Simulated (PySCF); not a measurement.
PySCF input (HF/def2-TZVPD):

```python
from pyscf import gto, scf, dft

mol = gto.M(
    atom='''
    F    -1.11635281   -0.58424810    0.02514002
    S     0.00367170    0.66425688   -0.02689781
    F     1.10982535   -0.59665303    0.02267831
    ''',
    basis='def2-tzvpd',
    charge=0,
    spin=2,
    verbose=4,
)

mf = scf.UHF(mol).density_fit(auxbasis='def2-universal-jkfit')
mf.conv_tol = 1e-9
mf.max_cycle = 100
mf.max_memory = 1500
mf.kernel()
if not mf.converged:
    mf = mf.newton()
    mf.kernel(mf.make_rdm1())
for _ in range(2):
    mo, _, stable, _ = mf.stability(return_status=True)
    if stable:
        break
    mf.kernel(mf.make_rdm1(mo, mf.mo_occ))
mf.analyze()
```

Output:

```
PySCF version 2.14.0

[INPUT] verbose = 4
[INPUT] num. atoms = 3
[INPUT] num. electrons = 34
[INPUT] charge = 0
[INPUT] spin (= nelec alpha-beta = 2S) = 2
[INPUT] symmetry False subgroup None
[INPUT] Mole.unit = angstrom
[INPUT] Symbol           X                Y                Z      unit          X                Y                Z       unit  Magmom
[INPUT]  1 F     -1.116352810000  -0.584248100000   0.025140020000 AA   -2.109601069289  -1.104068897798   0.047507752566 Bohr   0.0
[INPUT]  2 S      0.003671700000   0.664256880000  -0.026897810000 AA    0.006938507412   1.255263579558  -0.050829494251 Bohr   0.0
[INPUT]  3 F      1.109825350000  -0.596653030000   0.022678310000 AA    2.097265957600  -1.127510818092   0.042855794868 Bohr   0.0

nuclear repulsion = 110.074213076049
number of shells = 44
number of NR pGTOs = 182
number of NR cGTOs = 126
basis = def2-tzvpd
ecp = {}

******** <class 'pyscf.df.df_jk.DFUHF'> ********
method = DFUHF
initial guess = minao
damping factor = 0
level_shift factor = 0
DIIS = <class 'pyscf.scf.diis.CDIIS'>
diis_start_cycle = 1
diis_space = 8
diis_damp = 0
SCF conv_tol = 1e-09
SCF conv_tol_grad = None
SCF max_cycles = 100
direct_scf = False
number electrons alpha = 18  beta = 16
Set gradient conv threshold to 3.16228e-05
******** <class 'pyscf.df.df.DF'> ********
auxbasis = def2-universal-jkfit
init E= -596.391530394934
  alpha nocc = 18  HOMO = -0.10196279253185  LUMO = -0.0134106173447179
  beta  nocc = 16  HOMO = -0.564319823911801  LUMO = -0.240802309335422

WARN: HOMO -0.10196279253185 >= LUMO -0.240802309335422

cycle= 1 E= -596.266522265809  delta_E= 0.125  |g|= 0.492  |ddm|= 1.07
  alpha nocc = 18  HOMO = -0.39987424788243  LUMO = 0.0321314732924222
  beta  nocc = 16  HOMO = -0.554462773685095  LUMO = -0.112169762755727
  HOMO = -0.399874247882  LUMO = -0.112169762756  gap/eV = 7.82884
cycle= 2 E= -596.338758646652  delta_E= -0.0722  |g|= 0.347  |ddm|= 0.526
  alpha nocc = 18  HOMO = -0.373880979234087  LUMO = 0.0498250593055835
  beta  nocc = 16  HOMO = -0.593966851380681  LUMO = -0.0493370384737375
  HOMO = -0.373880979234  LUMO = -0.0493370384737  gap/eV = 8.83129
cycle= 3 E= -596.376714551298  delta_E= -0.038  |g|= 0.0572  |ddm|= 0.178
  alpha nocc = 18  HOMO = -0.364512896403582  LUMO = 0.0540349983648625
  beta  nocc = 16  HOMO = -0.572193455748898  LUMO = -0.0238191236810152
  HOMO = -0.364512896404  LUMO = -0.023819123681  gap/eV = 9.27075
cycle= 4 E= -596.37927714235  delta_E= -0.00256  |g|= 0.0222  |ddm|= 0.0615
  alpha nocc = 18  HOMO = -0.371160536127057  LUMO = 0.0542160984148598
  beta  nocc = 16  HOMO = -0.574275073539908  LUMO = -0.0215561376497817
  HOMO = -0.371160536127  LUMO = -0.0215561376498  gap/eV = 9.51322
[...]
  beta  nocc = 16  HOMO = -0.574370724320919  LUMO = -0.0201610657663522
  HOMO = -0.373061666284  LUMO = -0.0201610657664  gap/eV = 9.60291
Extra cycle  E= -596.380316498219  delta_E= -1.34e-11  |g|= 2.07e-06  |ddm|= 3.34e-06
converged SCF energy = -596.380316498219  <S^2> = 2.0393579  2S+1 = 3.0261248
uhf_internal: lowest eigs of H = [0.13713993 0.29622154 0.38261716]
<class 'pyscf.df.df_jk.DFUHF'> wavefunction is stable in the internal stability analysis
**** SCF Summaries ****
Total Energy =                        -596.380316498218804
Nuclear Repulsion Energy =             110.074213076049205
One-electron Energy =                -1046.744312002670995
Two-electron Energy =                  340.289782428403043
Two-electron Coulomb Energy =          385.469223686671739
DFT Exchange-Correlation Energy =      -45.179441258268696
HOMO-LUMO gap [eV] =                     9.602914467388535
**** MO energy ****
                             alpha | beta                alpha | beta
MO #1   energy= -92.1679209238275  | -92.1496961935537  occ= 1 | 1
MO #2   energy= -26.3191448565509  | -26.30463556228    occ= 1 | 1
MO #3   energy= -26.319119309167   | -26.3046114689643  occ= 1 | 1
MO #4   energy= -9.15197383591206  | -9.13370180105208  occ= 1 | 1
MO #5   energy= -6.84661481641975  | -6.81924227205358  occ= 1 | 1
MO #6   energy= -6.84145895113345  | -6.8009079818687   occ= 1 | 1
MO #7   energy= -6.82360947702014  | -6.79743590656568  occ= 1 | 1
MO #8   energy= -1.64899358651419  | -1.6074338551188   occ= 1 | 1
MO #9   energy= -1.59726528346876  | -1.5546825133377   occ= 1 | 1
MO #10  energy= -1.0546682153748   | -0.922661301144352 occ= 1 | 1
MO #11  energy= -0.777143372432084 | -0.713860500389533 occ= 1 | 1
MO #12  energy= -0.741468673272279 | -0.684450597304329 occ= 1 | 1
MO #13  energy= -0.740249698464384 | -0.673641486364617 occ= 1 | 1
MO #14  energy= -0.675720375964958 | -0.626053312399097 occ= 1 | 1
MO #15  energy= -0.673898942505002 | -0.61340645504421  occ= 1 | 1
MO #16  energy= -0.623851763214276 | -0.574370724320919 occ= 1 | 1
MO #17  energy= -0.507799880662077 | -0.0201610657663522 occ= 1 | 0
MO #18  energy= -0.373061666284478 | 0.0483001443624487 occ= 1 | 0
MO #19  energy= 0.0402468699215335 | 0.0543907330756623 occ= 0 | 0
MO #20  energy= 0.0659453534837783 | 0.0784931720954614 occ= 0 | 0
MO #21  energy= 0.0724492372191592 | 0.0809401218685379 occ= 0 | 0
MO #22  energy= 0.0765793232700281 | 0.117051227317299  occ= 0 | 0
MO #23  energy= 0.112991354946522  | 0.151641789231672  occ= 0 | 0
MO #24  energy= 0.148945363579545  | 0.153924204963177  occ= 0 | 0
MO #25  energy= 0.176804378920107  | 0.183664415670885  occ= 0 | 0
MO #26  energy= 0.186737941830198  | 0.192825946579655  occ= 0 | 0
MO #27  energy= 0.190158100935951  | 0.195250466739285  occ= 0 | 0
MO #28  energy= 0.193093252404686  | 0.195564555904516  occ= 0 | 0
MO #29  energy= 0.236010876262676  | 0.240858311429194  occ= 0 | 0
MO #30  energy= 0.259614562101876  | 0.287357741359704  occ= 0 | 0
MO #31  energy= 0.265483006418974  | 0.291981916194519  occ= 0 | 0
MO #32  energy= 0.272922937598044  | 0.295128689383749  occ= 0 | 0
MO #33  energy= 0.304076944342498  | 0.330149576522772  occ= 0 | 0
MO #34  energy= 0.317254795141317  | 0.333786478223977  occ= 0 | 0
MO #35  energy= 0.365162689750935  | 0.370291449661946  occ= 0 | 0
MO #36  energy= 0.397976373269894  | 0.406052056188823  occ= 0 | 0
MO #37  energy= 0.469149335398962  | 0.504013266492561  occ= 0 | 0
MO #38  energy= 0.498732343260297  | 0.517649288980922  occ= 0 | 0
MO #39  energy= 0.540356429925228  | 0.562426442891437  occ= 0 | 0
MO #40  energy= 0.562818769838792  | 0.578466382865027  occ= 0 | 0
MO #41  energy= 0.564371521516541  | 0.630287366155261  occ= 0 | 0
MO #42  energy= 0.578439648056402  | 0.647407073041203  occ= 0 | 0
MO #43  energy= 0.610273080605902  | 0.64923660848919   occ= 0 | 0
MO #44  energy= 0.626181878655015  | 0.662507617416612  occ= 0 | 0
MO #45  energy= 0.693320591799863  | 0.701523690845978  occ= 0 | 0
MO #46  energy= 0.722817988097317  | 0.727489584844897  occ= 0 | 0
MO #47  energy= 0.759453946818673  | 0.780308505134542  occ= 0 | 0
MO #48  energy= 0.770976496633516  | 0.792829314151623  occ= 0 | 0
MO #49  energy= 0.789406832097961  | 0.805348546707229  occ= 0 | 0
MO #50  energy= 0.805023089118841  | 0.825080634302408  occ= 0 | 0
MO #51  energy= 0.812030305490263  | 0.826235884040517  occ= 0 | 0
MO #52  energy= 0.83765384158143   | 0.846101769976011  occ= 0 | 0
MO #53  energy= 0.840725361623504  | 0.876279417968726  occ= 0 | 0
MO #54  energy= 0.867121549213232  | 0.908341011316961  occ= 0 | 0
MO #55  energy= 1.02026917610953   | 1.03853131500223   occ= 0 | 0
MO #56  energy= 1.04196496388774   | 1.06541984505308   occ= 0 | 0
MO #57  energy= 1.04810885724686   | 1.0683726259314    occ= 0 | 0
MO #58  energy= 1.09957917674349   | 1.12377143243434   occ= 0 | 0
MO #59  energy= 1.22738833624461   | 1.23418306101207   occ= 0 | 0
MO #60  energy= 1.2298688518936    | 1.2383539228429    occ= 0 | 0
MO #61  energy= 1.29509796814349   | 1.30279679020294   occ= 0 | 0
MO #62  energy= 1.36211555564336   | 1.36931432551023   occ= 0 | 0
MO #63  energy= 1.55034975647731   | 1.56049061672034   occ= 0 | 0
MO #64  energy= 1.75498549269173   | 1.79870742751815   occ= 0 | 0
MO #65  energy= 1.75907321582067   | 1.8013705589642    occ= 0 | 0
MO #66  energy= 1.77113993872404   | 1.81015684078495   occ= 0 | 0
MO #67  energy= 1.7758935788395    | 1.81142806687872   occ= 0 | 0
MO #68  energy= 1.78785996425744   | 1.81236164775613   occ= 0 | 0
MO #69  energy= 1.86505906082506   | 1.91570170304124   occ= 0 | 0
MO #70  energy= 1.95693631222197   | 2.00218973294848   occ= 0 | 0
MO #71  energy= 1.98442039922788   | 2.03706695822356   occ= 0 | 0
MO #72  energy= 2.00202043287049   | 2.04261287813243   occ= 0 | 0
MO #73  energy= 2.04400438716242   | 2.06057665908481   occ= 0 | 0
MO #74  energy= 2.07153856766289   | 2.1168440964588    occ= 0 | 0
MO #75  energy= 2.07813665235408   | 2.12792025156402   occ= 0 | 0
MO #76  energy= 2.19428098593741   | 2.24261266452041   occ= 0 | 0
MO #77  energy= 2.5563150666772    | 2.56287936001438   occ= 0 | 0
MO #78  energy= 2.55696087095893   | 2.56638027421326   occ= 0 | 0
MO #79  energy= 2.55899543172471   | 2.57068181567127   occ= 0 | 0
MO #80  energy= 2.56382888816472   | 2.57647416677685   occ= 0 | 0
MO #81  energy= 2.61429785487831   | 2.6256360417403    occ= 0 | 0
MO #82  energy= 2.62953329078929   | 2.65433863407717   occ= 0 | 0
MO #83  energy= 2.72299270807086   | 2.74763637618452   occ= 0 | 0
MO #84  energy= 2.83146864630638   | 2.85805147304452   occ= 0 | 0
MO #85  energy= 2.84854031962916   | 2.87140300200721   occ= 0 | 0
MO #86  energy= 3.01914325604931   | 3.03337280047377   occ= 0 | 0
MO #87  energy= 3.29620290693929   | 3.31650993095558   occ= 0 | 0
MO #88  energy= 3.43485251907432   | 3.46010961794406   occ= 0 | 0
MO #89  energy= 3.78686561066893   | 3.80672744145121   occ= 0 | 0
MO #90  energy= 3.80332994999279   | 3.82294589597683   occ= 0 | 0
MO #91  energy= 3.93977617340814   | 3.95629914530026   occ= 0 | 0
MO #92  energy= 3.95377267343379   | 3.96354027840816   occ= 0 | 0
MO #93  energy= 4.27137335438305   | 4.28612198586744   occ= 0 | 0
MO #94  energy= 4.37179467691744   | 4.38695321739544   occ= 0 | 0
MO #95  energy= 4.67171118820952   | 4.69282575844912   occ= 0 | 0
MO #96  energy= 4.73731940247001   | 4.76153011241665   occ= 0 | 0
MO #97  energy= 7.36624265094486   | 7.37502937733893   occ= 0 | 0
MO #98  energy= 7.38661428751759   | 7.3946720173336    occ= 0 | 0
MO #99  energy= 7.3879396574736    | 7.39512244344508   occ= 0 | 0
MO #100 energy= 7.38998370423046   | 7.39689642561161   occ= 0 | 0
MO #101 energy= 7.39343468871022   | 7.39896129820814   occ= 0 | 0
MO #102 energy= 7.39352839380139   | 7.40157343253821   occ= 0 | 0
MO #103 energy= 7.39519101786282   | 7.40412364160518   occ= 0 | 0
MO #104 energy= 7.43246443728773   | 7.44211139755809   occ= 0 | 0
```
